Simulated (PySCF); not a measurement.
# Electron correlation in Fe²⁺ (iron, charge +2)

[Ar] 3d5 4s1, high-spin 7S determinant (an excited configuration). All numbers are calculated (PySCF 2.14, scalar relativity by spin-free X2C-1e, in x2c-TZVPPall with one added diffuse shell each of s, p, d, f type (7s6p5d3f1g, 80 functions)). Frozen: [Ar]; 6 electrons correlated.

```tsv
level	correlation energy (mhartree)
CCSD	-84.65
(T)	-0.78
CCSD(T)	-85.43
```

Diagnostics: T1 = 0.0046, D1 = 0.0106, largest double amplitude 0.013.

Q: Is a single reference adequate?

A: Yes: T1 lies below 0.03 and no double amplitude reaches 0.07.

Timing: the PySCF run behind this took 6.5 s (wall time) on one thread of Arm Neoverse V2. The host was shared with other jobs, which can slow a run. Work shared with other runs, such as the integrals, isn't counted.
